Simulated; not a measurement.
H3ClSi2, SMILES `[SiH3][Si]Cl` (lower singlet) (charge 0, multiplicity 1). This singlet lies 0.97 eV below the relaxed triplet at the level frozen-core CCSD(T)/cc-pVTZ.

Cartesian coordinates (Å):
SMILES: [SiH3][Si]Cl
```xyz
6

Si    -0.6564     0.0214    -0.1379
Si     1.4493    -1.1258    -0.4208
Cl     2.5014     0.2481     0.7465
H     -0.5245     1.4131    -0.6562
H     -1.7875    -0.6413    -0.8470
H     -0.9823     0.0845     1.3156
```
Charge 0, spin multiplicity 1.

The restricted HF start is unstable towards unrestricted orbitals.

### Question
Give the natural occupations of the active orbitals, the CASSCF energy and the corrected energy for frozen-core SC-NEVPT2@CASSCF(2e,2o)/cc-pVTZ // PBE0-D3(BJ)/def2-TZVP.

### Answer

| Item | Value |
|---|---|
| natural occupations | 1.91, 0.09 |
| CASSCF energy | -1039.1697 Ha |
| corrected energy | -1039.5590 Ha |
